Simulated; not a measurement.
Values are calculated unless marked as measured or tabulated.
Effect of the nuclear size on the bohrium ion Bh2+, [Rn] 5f14 6d4 7s1. Code: a radial shooting solver on a logarithmic mesh with Libxc functionals. Model: Dirac Kohn-Sham, relativistic LDA (MacDonald-Vosko exchange, VWN5 correlation), spin-unpolarised, spherical densities, finite nucleus; open shells are shared between the two j in proportion to 2j + 1; Fermi nuclear charge, rms radius 5.97 fm. The rms radius is varied about that value; shifts are against it.

| rms radius (fm) | total energy shift (eV) | density at nucleus (e/bohr^3) | 1s1/2 shift (meV) | 2s1/2 shift (meV) | 6s1/2 shift (meV) | 6p1/2 shift (meV) | 7s1/2 shift (meV) | 6d5/2 shift (meV) | 7p1/2 (empty) shift (meV) |
|---|---|---|---|---|---|---|---|---|---|
| 5.3401 | -315 | 2.407e+07 | -114000 | -22900 | -99.0 | -9.05 | -13.3 | 3.02 | -0.325 |
| 5.7822 | -95.9 | 2.255e+07 | -34800 | -6960 | -30.1 | -2.76 | -4.04 | 0.918 | -0.100 |
| 5.9733 | 0 | 2.196e+07 | 0.000 | 0.000 | 0.000 | 0.000 | 0.000 | 0.000 | 0.000 |
| 6.3795 | 206 | 2.08e+07 | 74700 | 14900 | 64.5 | 5.94 | 8.65 | -1.97 | 0.217 |
| 7.1799 | 618 | 1.888e+07 | 224000 | 44800 | 193 | 17.9 | 26.0 | -5.91 | 0.662 |

Slopes of the eigenvalues against <r^2> in GHz/fm^2, as finite differences over the two radii next to the reference (eigenvalue slopes, not the field-shift constants of lines): 1s1/2 3640000, 2s1/2 728000, 6s1/2 3150, 6p1/2 290, 7s1/2 422, 6d5/2 -96.1, 7p1/2 (empty) 10.5.

Run times: 5 timed runs behind this needed 0.21 s of wall time each, on one thread (processor not recorded).
